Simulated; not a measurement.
Cost and result up the ladder for cyclo-(Cl2SnNMe)2 (C₂H₆Cl₄N₂Sn₂) (16 atoms). Total charge 0; singlet. Geometry: r2SCAN-D4/def2-SVP.

```xyz
16

Sn    1.266    0.640    0.519
Cl    2.973    1.340   -0.939
Cl    2.051    1.172    2.659
N     0.525   -1.251    0.287
C     1.203   -2.527    0.175
Sn   -1.305   -0.648   -0.398
Cl   -3.154   -1.435    0.802
Cl   -1.828   -1.066   -2.652
N    -0.648    1.222    0.100
C    -1.192    2.529   -0.212
H     1.651   -2.712   -0.819
H     2.009   -2.601    0.926
H     0.506   -3.354    0.390
H    -2.285    2.537   -0.064
H    -0.783    3.290    0.474
H    -0.989    2.864   -1.247
```

Hardware A = 2 threads of AMD EPYC 7R13 on a shared host and a share (18 GiB) of an NVIDIA H100 80GB HBM3; B = 2 threads of AMD EPYC 7R13 on a shared host. Times are rough, and most runs start from the orbitals of an earlier one. PBE0-D4/def2-TZVP serves as the yardstick here, not as an exact answer. Differences are given only for rows in sets of like size (and for xTB, whose basis is part of the method), since another set adds its own error. Binding counts from free atoms at the same level (Sn triplet, Cl doublet, N quartet, C triplet, H doublet; other spins of the atoms weren't run), without zero-point energy or a counterpoise term.

In the def2 sets Sn takes a core potential, while STO-3G treats all electrons; there is no spin–orbit coupling. Correlated methods freeze 32 core orbitals; core or outer-core shells of Sn are correlated, in sets that lack core-valence functions. The rows differ in basis, and correlated rows in double-zeta sets carry the largest basis error. Single mean-field runs in def2-TZVP are fitted with def2-universal-jkfit.

Correlated methods converge slowly with the basis, most of all in double-zeta sets.

```csv
level,functions,wall time
HF/STO-3G [B],116,3.6 s
LDA (SPW92)/def2-TZVP [A],408,4.4 s
PBE0-D4/def2-TZVP (with forces) [A],408,4.9 s
r2SCANh-D4/def2-TZVP [A],408,4.9 s
PBE-D4/def2-SVP [B],210,5.5 s
r2SCAN-D4/def2-TZVP [A],408,6 s
PBE-D4/def2-TZVP (with forces) [A],408,6.5 s
BHLYP-D4/def2-TZVP [A],408,6.5 s
MP2/def2-TZVP [A],408,9.5 s
PBE0-D4/def2-SVP [B],210,10 s
CCSD(T)/def2-SVP [A],210,11 s
```

Problem. Estimate what each level gives for the binding energy per atom (eV).

Solution. 
```csv
level,binding energy per atom (eV),difference from PBE0-D4/def2-TZVP (eV)
HF/STO-3G [B],3.20,–
LDA (SPW92)/def2-TZVP [A],4.03,0.56
PBE0-D4/def2-TZVP (with forces) [A],3.47,0.00
r2SCANh-D4/def2-TZVP [A],3.43,-0.04
PBE-D4/def2-SVP [B],3.56,–
r2SCAN-D4/def2-TZVP [A],3.46,-0.01
PBE-D4/def2-TZVP (with forces) [A],3.56,0.09
BHLYP-D4/def2-TZVP [A],3.31,-0.16
MP2/def2-TZVP [A],3.41,-0.07
PBE0-D4/def2-SVP [B],3.47,–
CCSD(T)/def2-SVP [A],3.19,–
```
